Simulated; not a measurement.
## C2H7ClGaN: where a starting geometry ends

The starting geometry of this gas-phase singlet was optimised with GFN2-xTB.

```json
{"atom": "C", "x (Å)": "1.2984", "y (Å)": "0.9377", "z (Å)": "2.3038"}
{"atom": "C", "x (Å)": "2.2555", "y (Å)": "-1.6486", "z (Å)": "0.0494"}
{"atom": "Cl", "x (Å)": "0.8021", "y (Å)": "-2.4090", "z (Å)": "0.8607"}
{"atom": "Ga", "x (Å)": "1.1819", "y (Å)": "0.0075", "z (Å)": "0.5154"}
{"atom": "N", "x (Å)": "-0.0442", "y (Å)": "0.4767", "z (Å)": "-0.7525"}
{"atom": "H", "x (Å)": "2.3268", "y (Å)": "0.9679", "z (Å)": "2.6695"}
{"atom": "H", "x (Å)": "0.6946", "y (Å)": "0.4068", "z (Å)": "3.0432"}
{"atom": "H", "x (Å)": "0.9232", "y (Å)": "1.9605", "z (Å)": "2.2291"}
{"atom": "H", "x (Å)": "-0.5031", "y (Å)": "1.3776", "z (Å)": "-0.7875"}
{"atom": "H", "x (Å)": "-0.1019", "y (Å)": "0.0464", "z (Å)": "-1.6682"}
{"atom": "H", "x (Å)": "2.2943", "y (Å)": "-2.0653", "z (Å)": "-0.9571"}
{"atom": "H", "x (Å)": "3.1253", "y (Å)": "-1.9872", "z (Å)": "0.6105"}
```

Predict what it relaxes into with B3LYP-D3(BJ)/def2-SVP.

A bond breaks, leaving `[CH3][Ga]([NH2])[CH2]Cl`. Contacts that open: Cl3–Ga4 (2.47 → 3.00 Å).

The energy falls by 0.40 eV over 16 steps:

```csv
step,E − E(last) (eV)
1,0.399
3,0.051
4,0.029
6,0.004
8,0.001
9,0.001
11,0.000
13,0.000
14,0.000
16,0.000
```

Final geometry (Å):

```xyz
12

C     1.2684    0.9320    2.2539
C     2.0345   -1.7505    0.1649
Cl    0.9872   -2.9358    1.0923
Ga    1.1649    0.0073    0.5178
N     0.1766    0.6874   -0.8544
H     2.2892    1.3102    2.4252
H     1.0352    0.2233    3.0637
H     0.5691    1.7793    2.3118
H    -0.4114    1.5110   -0.7801
H     0.0609    0.2330   -1.7542
H     2.0249   -2.0714   -0.8853
H     3.0534   -1.8548    0.5609
```

The end wasn't checked by frequencies. Run with an electronic-structure code, 32 s on 2 threads of Intel(R) Xeon(R) 6975P-C (Granite Rapids), with other jobs on the host.
